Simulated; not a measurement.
`O[Si](Cl)(Br)Br` + `F[CH2][GeH3]` → `O[SiH](Cl)Br` + `F[CH2][GeH2][Br]`  (redistribution)

Program: an electronic-structure code. Geometries: PBE0-D4/def2-TZVP. ΔE: electronic, gas phase. CCSD(T)/CBS is the MP2 limit (def2-TZVPP, def2-QZVPP) plus CCSD(T) − MP2 in def2-TZVPP, frozen cores. Functionals use def2-TZVPP. B3LYP here is the variant with VWN-RPA as its local correlation; programs differ in this. HSE06 is defined as in plane-wave codes. For Br, Ge outer-core shells are correlated without core-valence functions, which leaves a few kJ/mol of doubt a bond. Scalar relativity is left out up to krypton. One conformer a species, not always the lowest.

| level | ΔE (kJ/mol) | difference from CCSD(T)/CBS |
| --- | --- | --- |
| LDA (SPW92) | 6.4 | 5.8 |
| PBE-D4 | 0.7 | 0.1 |
| BLYP-D4 | -2.0 | -2.6 |
| r2SCAN-D4 | -0.6 | -1.2 |
| B97M-V | 4.8 | 4.2 |
| B3LYP-D4 | -3.3 | -3.9 |
| r2SCANh-D4 | -1.1 | -1.7 |
| r2SCAN0-D4 | -2.0 | -2.6 |
| HSE06-D4 | -1.3 | -1.9 |
| BHLYP-D4 | -5.6 | -6.2 |
| ωB97X-V | -3.7 | -4.3 |
| ωB97M-V | -1.3 | -1.9 |
| B2PLYP | -7.0 | -7.6 |
| PBE-QIDH | -3.0 | -3.6 |
| PBE | -3.4 | -4.0 |
| revPBE | -6.3 | -6.9 |
| BLYP | -10.9 | -11.5 |
| PBE0 | -4.4 | -5.0 |
| B3LYP | -10.3 | -10.9 |
| r2SCANh | -1.9 | -2.5 |
| r2SCAN0 | -3.0 | -3.6 |
| HSE06 | -4.6 | -5.2 |
| BHLYP | -12.0 | -12.6 |
| CAM-B3LYP | -7.1 | -7.7 |
| LC-ωPBE | -1.0 | -1.6 |
| RPA@PBE/def2-TZVPP | -5.3 | -5.9 |
| HF/def2-SVP | -18.7 | -19.3 |
| MP2/def2-SVP | -2.3 | -2.9 |
| CCSD/def2-SVP | -6.0 | -6.6 |
| CCSD(T)/def2-SVP | -4.3 | -4.9 |
| MP2/def2-TZVPP | -0.9 | -1.5 |
| SCS-MP2/def2-TZVPP | -5.5 | -6.1 |
| CCSD/def2-TZVPP | -6.3 | -6.9 |
| CCSD(T)/def2-TZVPP | -4.2 | -4.8 |
| HF/def2-QZVPP | -20.1 | -20.7 |
| MP2/def2-QZVPP | 2.1 | 1.5 |
| SCS-MP2/def2-QZVPP | -2.9 | -3.5 |
| HF/CBS(def2) | -20.1 | -20.7 |
| MP2/CBS(def2) | 4.0 | 3.4 |
| CCSD/CBS(def2) | -1.5 | -2.1 |
| CCSD(T)/CBS | 0.6 | 0 |

Largest T1 diagnostic among the species: 0.011.

At CCSD(T), def2-SVP lies −4.9 kJ/mol from the extrapolated value and def2-TZVPP −4.8 kJ/mol. In def2-TZVPP, CCSD(T) changes the Hartree–Fock value by +16.5 kJ/mol (the triples alone add +2.1 kJ/mol) and MP2 changes it by +19.8 kJ/mol. The D4 term adds +6.9 kJ/mol with B3LYP and +3.5 kJ/mol with PBE0; it sums over pairs of atoms, weighted by their polarisabilities, and B3LYP, whose exchange is more repulsive, gets the larger term.

CCSD(T)/CBS has its own doubt, a few kJ/mol and more with outer-core shells, so smaller differences from it don't rank the levels.

Wall-clock times of runs on species here (6 to 8 atoms): PBE-D4/def2-TZVPP single point (4 runs), 1.6 to 3.3 s each; LC-wPBE/def2-TZVPP single point (2 runs), 2.4 to 4.2 s each; r2SCAN-D4/def2-TZVPP single point (4 runs), 2.8 to 7.5 s each; r2SCANh-D4/def2-TZVPP single point (4 runs), 3.7 to 9 s each; MP2/def2-QZVPP single point (4 runs), 15 to 21 s each; PBE0-D4/def2-TZVP vibrational analysis (4 runs), 85 s to 3.5 min each. They ran on 2 to 4 threads of Arm Neoverse V1 or Arm Neoverse V2 (where recorded). Some hosts were shared, so the times are rough. The program was a development build.
